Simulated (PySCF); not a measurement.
CNO (SMILES N#C[O]), doublet, geometry from GFN2-xTB.

Here is a job for PySCF.
```python
from pyscf import gto, scf, dft

mol = gto.Mole()
mol.atom = '''
    O    -0.00000000   -0.00000000   -1.11938575
    C     0.00000000    0.00000000    0.04267568
    N     0.00000000    0.00000000    1.24271884
'''
mol.basis = 'pcseg-1'
mol.spin = 1
mol.verbose = 4
mol.build()

mf = dft.UKS(mol)
mf.xc = 'b3lyp'
mf.kernel()
mo_i, mo_e, stable_i, stable_e = mf.stability(internal=True, external=False, return_status=True, nroots=6, tol=1e-6)
print('internally stable:', stable_i, ' externally stable:', stable_e)
if not stable_i:
    umf = mf.copy()
    umf.scf_summary = {}
    umf.kernel(umf.make_rdm1(mo_i, mf.mo_occ))
```

Question: What HOMO energy does B3LYP/pcseg-1 run with PySCF give?

Answer: -8.88 eV

Question: Give the Mulliken (on the basis functions themselves) charges in atom order at the level B3LYP/pcseg-1.

Answer: O1 -0.19, C2 0.43, N3 -0.23

Question: What total energy does B3LYP/pcseg-1 give?

Answer: -167.9736 Eh

Question: What is the computed number of basis functions (B3LYP/pcseg-1)?

Answer: 42

Question: Estimate the <S^2> that B3LYP/pcseg-1 returns for this input.

Answer: 0.761

Question: Give the dipole moment at the level B3LYP/pcseg-1.

Answer: 0.76 D

These values belong to the state on which the SCF converged, which isn't shown to be the lowest.
